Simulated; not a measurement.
Reactions of `F[SiH](Cl)C#[C][GeH3]`.

Gas-phase electronic energies from the program, PBE0-D4/def2-TZVP geometries. CBS: MP2 limit from def2 TZ/QZ plus the TZ coupled-cluster correction, frozen cores. This one scheme is used for every species. DFT in def2-TZVPP. For Ge outer-core shells are correlated without core-valence functions, which leaves a few kJ/mol of doubt a bond. Scalar relativity is left out up to krypton. One conformer a species, not always the lowest.

```csv
reaction,B2PLYP (kJ/mol),HF/CBS(def2) (kJ/mol)
`F[SiH](Cl)C#[C][GeH3]` + H₂O → `OC#[C][GeH3]` + `F[SiH2]Cl`,128,119
`F[SiH](Cl)C#[C][GeH3]` + `CO[SiH2]N` → `CO[SiH2][NH][GeH3]` + `C#C[SiH](F)Cl`,15,9
`F[SiH](Cl)C#[C][GeH3]` → `C#C[SiH](F)Cl` + `[GeH2]`,181,163
`F[SiH](Cl)C#[C][GeH3]` + `BC(=C)O` → `BC(=C)[O][GeH3]` + `C#C[SiH](F)Cl`,1,-3
`F[SiH](Cl)C#[C][GeH3]` → `F[Si]Cl` + `C#[C][GeH3]`,178,185
`F[SiH](Cl)C#[C][GeH3]` + H₂ → `F[SiH2]C#[C][GeH3]` + HCl,82,69
`F[SiH](Cl)C#[C][GeH3]` + `CC=S` → `CC(=S)[SiH](F)Cl` + `C#[C][GeH3]`,41,51
`F[SiH](Cl)C#[C][GeH3]` + H₂ → `F[SiH2]Cl` + `C#[C][GeH3]`,19,0
`F[SiH](Cl)C#[C][GeH3]` + `CCN[SiH2]Cl` → `CC[N]([GeH3])[SiH2]Cl` + `C#C[SiH](F)Cl`,17,23
`F[SiH](Cl)C#[C][GeH3]` + `[SiH3]Cl` → `F[SiH](Cl)C#C[SiH2]Cl` + GeH₄,-17,-13
```

Problem. Give the CCSD(T)/CBS values in the same order. (Estimate.)

Solution. The program gave: 142, 12, 189, 1, 188, 85, 36, 23, 8, -17 kJ/mol.

Largest T1 diagnostic: 0.016, for `CC=S`.

Wall-clock times of runs on species here: PBE0-D4/def2-TZVP vibrational analysis (19 runs), 0.15 s to 9 min each. They ran on 2 to 4 threads of various AMD EPYC, Arm Neoverse and Intel Xeon processors (where recorded), plus one NVIDIA H100 GPU for 3 of the runs. Some shared hosts and GPUs; development build.
